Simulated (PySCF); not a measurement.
**Rn⁶⁹⁺: fine-structure interval**

Rn⁶⁹⁺ [Ne] 3s2 3p5 [3p1/2^2 3p3/2^3, M_J = 3/2] → Rn⁶⁹⁺ [Ne] 3s2 3p5 [3p1/2^1 3p3/2^4, M_J = 1/2], as a difference of total energies. All numbers are calculated (PySCF 2.14, the two-component X2C-1e Hamiltonian, in an even-tempered Gaussian basis (17 s from 25 bohr⁻², ratio 2.4; 15 p from 32 bohr⁻², ratio 2.4; 4 d from 110 bohr⁻², ratio 2.6; 4 f from 170 bohr⁻², ratio 2.6)). Correlated levels: 1s2 frozen; the 50 highest virtual spinors dropped. "Screened" scales the spin-orbit matrix elements by Boettger's factors to mimic the two-electron term; Breit and QED terms are absent.

| method | fine-structure interval (cm⁻¹) |
| --- | --- |
| GHF (screened spin-orbit) | 5919700 |
| GMP2 (screened spin-orbit) | 5919600 |
| GHF (bare spin-orbit) | 6084200 |
